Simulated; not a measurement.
Pa LXVI, configuration [Ar] 3d8. All-electron calculation, scalar-relativistic Kohn-Sham, exchange-only LDA, spin-polarised, spherical densities, point nucleus; open shells are filled with parallel spins first (spin-orbit coupling, left out, can overturn this in heavy ions). Program: a radial shooting solver on a logarithmic mesh with Libxc functionals.

Radial electron density D(r) = 4 pi r^2 rho(r):

r (bohr)   D(r) (e/bohr)  spin D(r)
0.000784           15.10  -0.000295
0.0009887          20.56  -0.000399
0.001257           27.99  -0.000538
0.001585           37.24  -0.000708
0.001999           48.76  -0.000914
0.002521           62.58   -0.00115
0.003205           78.88   -0.00141
0.004042           95.55   -0.00165
0.005097           111.3   -0.00180
0.006479           123.9   -0.00171
0.008171           129.9  -0.000953
0.01031            128.3    0.00181
0.0131             120.7     0.0114
0.01652            113.6     0.0407
0.02083            115.7      0.127
0.02628            132.1      0.365
0.0334             157.2      0.989
0.04212            170.3       2.34
0.05312            157.4       4.90
0.06753            127.9       9.00
0.08517            115.8       13.5
0.1074             128.0       16.1
0.1365             128.3       14.5
0.1722             89.11       9.15
0.2172             37.78       3.74
0.2739             8.760      0.884
0.3482            0.8891     0.0961
0.4391           0.03865    0.00462
0.5537         0.0005440  0.0000735

D(r) has 3 maxima, at r = 0.00871, 0.0425, 0.122 bohr, and minima at 0.0179, 0.0831 bohr, inside which lie 1.86, 11.09 electrons.

Timing: the calculation behind this needed 0.17 s of wall time on one thread (processor not recorded).
